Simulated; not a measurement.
cadmium atom (Cd), singlet (core potentials on Cd); B3LYP/def2-SVP run with an electronic-structure code.

A correct input:

The program was given this input:
Input:
```yaml
crystal:
  periodic: [false, false, false]
  atoms:
    - {symbol: Cd, position_ang: [0.00000000, 0.00000000, 0.00000000]}
basis:
  gaussian:
    orbitals: def2-SVP
hamiltonian:
  xc: b3lyp
```

It converges to -167.80504 Eh.

Edit:
```diff
   xc: b3lyp
+scf: {max_iter: 200}
```

**Question.** What happens when this is run?

**Answer.** A plane-wave key was typed in a Gaussian-basis run. The program stops before any SCF cycle: `Error: invalid value for 'basis.gaussian': such a run doesn't read scf.max_iter; remove what it names`.

Edit:
```diff
 crystal:
-  periodic: [false, false, false]
+  periodic: [true, true, true]
   atoms:
```

**Question.** What does the program do after this edit?

**Answer.** periodic was left true beside a Gaussian basis. The program stops before any SCF cycle: `Error: YAML parse error: error: line 2 column 3: crystal: missing field 'lattice' (a structure is typed as 'lattice' and 'atoms', a molecule's as 'atoms' in Å alone, or read from a run's directory, 'checkpoint')`.

Edit:
```diff
   xc: b3lyp
+total_charge: 0.5
```

**Question.** What happens when this is run?

**Answer.** The charge isn't a whole number. The program stops before any SCF cycle: `Error: invalid value for 'total_charge': a molecule in open space takes a whole number`.
